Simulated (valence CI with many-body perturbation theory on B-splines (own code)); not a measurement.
**Energy levels of Bh³⁶⁺**

Calculated by relativistic CI+MBPT: three valence electrons over a frozen Dirac-Fock core [Xe] 4f14, radial functions for each j: 7 s, 7 p, 8 d, 6 f, 4 g, 1 h, with the one-electron correlation potential Σ1 (screened to all orders), the two-electron term Σ2, the three-electron term Σ3, Breit, model QED; selected single and double excitations, second order for the rest, scaled by the run's own slope (own B-spline code, finite nucleus).

The last digits are not significant, and no measured levels were compared; by estimate large intervals hold to a few tenths of a per cent, small ones and those within an open d or f shell to about a per cent. Only levels of the ground parity were solved; by the run's estimate the other parity begins above the list, which can be wrong where configurations are misplaced.

Levels 1 to 19 of 19, with energies above the lowest level, (5d3/2^3) J=3/2. "Leading %" is the weight of the configuration and term that name the level; weights of strongly mixed levels are sums over their largest components and can fall short, so below about 35 % the name and the second component can differ from the true leading terms, or belong to a minority configuration. In the jj column 3d3/2^4 stands for four electrons in 3d with j = 3/2. Lifetimes count E1, E2, E3, M1 and M2 decay at the calculated energies, and are blank where another channel may lead or the interval is too uncertain; long ones can be off by a factor of two.

```
No.  Configuration  Term     J  E (cm⁻¹)  Leading %             Leading jj  Lifetime      g
  1            5d³    ²D   3/2         0         41         5d3/2^3 (99 %)            0.748
  2            5d³    ⁴F   5/2    223970         80   5d3/2^2 5d5/2 (99 %)   3.99 μs  1.062
  3            5d³    ⁴P   3/2    236680         38   5d3/2^2 5d5/2 (99 %)   5.12 μs  1.166
  4            5d³    ⁴P   1/2    250070         56  5d3/2^2 5d5/2 (100 %)   13.5 μs  1.796
  5            5d³    ²H   9/2    250080         49  5d3/2^2 5d5/2 (100 %)    9020 s  1.032
  6            5d³    ²G   7/2    250170         50   5d3/2^2 5d5/2 (99 %)   1.27 ms  1.038
  7            5d³    ²D   5/2    306220         49   5d3/2^2 5d5/2 (98 %)   48.1 μs  1.219
  8            5d³    ⁴F   7/2    469540         71   5d3/2 5d5/2^2 (99 %)   2.29 μs  1.138
  9            5d³    ⁴F   9/2    482670         49   5d3/2 5d5/2^2 (99 %)   3.90 μs  1.135
 10            5d³    ⁴P   3/2    491670         40  5d3/2 5d5/2^2 (100 %)   2.06 μs  1.107
 11            5d³    ²P   1/2    498820         56  5d3/2 5d5/2^2 (100 %)   3.06 μs  1.534
 12            5d³    ⁴P   5/2    499950         47   5d3/2 5d5/2^2 (98 %)   3.62 μs  1.329
 13            5d³    ²H  11/2    505640        100  5d3/2 5d5/2^2 (100 %)   10.0 μs  1.087
 14            5d³    ²D   5/2    524060         44   5d3/2 5d5/2^2 (99 %)   6.25 μs  1.081
 15            5d³    ²F   7/2    524360         75   5d3/2 5d5/2^2 (99 %)   7.85 μs  1.083
 16            5d³    ²D   3/2    572120         83   5d3/2 5d5/2^2 (98 %)   4.34 μs  0.861
 17            5d³    ²G   9/2    727930         48         5d5/2^3 (99 %)   2.00 μs  1.176
 18            5d³    ²P   3/2    757360         44         5d5/2^3 (99 %)   1.92 μs  1.166
 19            5d³    ²D   5/2    781920         58         5d5/2^3 (98 %)   1.67 μs  1.178
```

The ionisation energy to 5d² ³F2 of the next ion comes out as 1238.7 eV (NIST: 1237 ± 5 eV (theoretical)). All 19 levels together are meant to be complete up to 813210 cm⁻¹.

Run time: the run behind this took 65 s of wall time on one thread of Arm Neoverse V1. The host was shared with other jobs, which can slow a run.
